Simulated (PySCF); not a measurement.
# How the method moves the HOMO and LUMO of `CBCB(F)F`

Compound: C₂H₆B₂F₂.
Structure used (PBE0-D3(BJ)/def2-SVP), in Å, numbered top down from 1:
```
atom  x, y, z in Å
C1     1.5973   -0.1802    0.6237
B2     0.6141   -0.1097   -0.5850
C3    -0.7364    0.6866   -0.5200
B4    -1.7868   -0.3042    0.0613
F5    -1.9321   -0.4777    1.3652
F6    -2.5563   -1.0512   -0.7099
H7     2.3496    0.6107    0.4253
H8     2.1658   -1.1205    0.6816
H9     1.1448    0.0501    1.6000
H10    0.8948   -0.6805   -1.6190
H11   -0.6562    1.5256    0.1900
H12   -1.0674    1.0176   -1.5147
```

Basis pcSseg-2 throughout (PySCF), one geometry. Isolated species at its PBE0-D3(BJ)/def2-SVP geometry (one conformer only).

Task: How do the orbital energies, the gap and the dipole change with the method?

Result: 
```tsv
method	kind	HOMO (eV)	LUMO (eV)	gap (eV)	μ (D)	SCF cycles
OPBE	GGA	-7.53	-2.14	5.39	1.69	15
BLYP	GGA	-7.54	-2.20	5.34	1.71	14
PBE	GGA	-7.59	-2.34	5.25	1.71	14
B97-D	GGA	-7.62	-2.13	5.49	1.70	14
LDA	LDA	-7.63	-2.62	5.01	1.80	14
KT2	GGA	-7.68	-2.39	5.29	1.74	14
BP86	GGA	-7.69	-2.39	5.30	1.71	14
KT3	GGA	-7.74	-2.28	5.47	1.72	14
B97-2	global hybrid	-8.75	-1.34	7.41	1.79	12
B3LYP	global hybrid	-8.82	-1.60	7.22	1.79	12
PBE0	global hybrid	-9.00	-1.37	7.63	1.81	12
mPW1PW91	global hybrid	-9.04	-1.36	7.67	1.81	12
BHandHLYP	global hybrid	-10.38	-0.34	10.04	1.89	12
CAM-B3LYP	range-separated hybrid	-10.47	-0.27	10.20	1.83	12
wB97X-D	range-separated hybrid	-10.92	0.54	11.46	1.78	13
LC-wPBE	range-separated hybrid	-11.82	0.95	12.77	1.82	12
HF	Hartree–Fock	-12.46	2.10	14.57	1.93	10
```

The HOMO spans 4.93 eV, from OPBE down to HF, and the gap runs from 5.01 eV (LDA) to 14.57 eV (HF). Over the methods OPBE (0 %), BLYP (0 %), PBE (0 %), B97-D (0 %), LDA (0 %), KT2 (0 %), BP86 (0 %), KT3 (0 %), B97-2 (21 %), B3LYP (20 %), PBE0 (25 %), mPW1PW91 (25 %), BHandHLYP (50 %), HF (100 %), a straight line through the gap against the share of exact exchange rises by 0.93 eV for each 10 % (correlation coefficient 0.999). The dipole ranges from 1.69 D (OPBE) to 1.93 D (HF). This basis has no diffuse functions.

Timing: 17 timed runs behind this (inputs of 12 atoms) needed 23 to 65 s of wall time each (median 52 s), on one thread of Arm Neoverse V1. Of these: HF/pcSseg-2 NMR shielding, 23 s; B97-2/pcSseg-2 NMR shielding, 40 s; LDA/pcSseg-2 NMR shielding, 44 s; KT2/pcSseg-2 NMR shielding, 53 s; wB97X-D/pcSseg-2 NMR shielding, 55 s; LC-wPBE/pcSseg-2 NMR shielding, 65 s. Each time covers all that its run computed. The hosts were shared with other jobs, which can slow a run.
